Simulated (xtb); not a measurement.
C4H10Zn, triplet, geometry from GFN2-xTB (such geometries of metal compounds can be far from the true shape) (a higher spin typed on purpose: for a closed-shell molecule this is an excited state). Base run: GFN2-xTB in xtb.

Here is a job for xtb.
```
$ xtb mol.xyz --gfn 2 --uhf 2 --json

# file mol.xyz
15

Zn    -0.37528979     0.18243967     0.99339466
C      1.69930461    -0.68589563    -0.02525953
C      1.52989648    -2.16325062    -0.19280947
H      2.43563050    -0.40861454     0.72142499
H      1.83102170    -0.14668714    -0.95367365
H      0.73111761    -2.39310900    -0.89637408
H      1.31002125    -2.64887367     0.75799703
H      2.44888771    -2.61766265    -0.58457780
C     -1.18070437     0.43394040    -1.32714972
C     -0.78886695     1.80282015    -1.78750946
H     -2.24946250     0.30148551    -1.19762412
H     -0.73181495    -0.36987472    -1.89486316
H      0.29386078     1.91129168    -1.83095053
H     -1.19244613     2.57397888    -1.13126329
H     -1.17590079     1.99918975    -2.79556629
```

Variants of this job, named by their change:

```
change         ΔE vs base (kcal/mol)  dipole (D)  G_solv (kcal/mol)  SCF cycles
-------------  ---------------------  ----------  -----------------  ----------
base                           0.000        0.12                  -          11
etemp = 5000                   -2.80        0.11                  -          11
alpb = ch2cl2                  -7.15        0.02              -7.18          11
file = coord                   0.000        0.12                  -          11
gbsa = chcl3                   -5.66        0.03              -5.74          10
acc = 30                       0.000        0.12                  -           8
etemp = 1000                   0.000        0.12                  -          11
```

ALPB and GBSA are two models with their own fitted parameters for each solvent, which aren't always the measured dielectric constant.
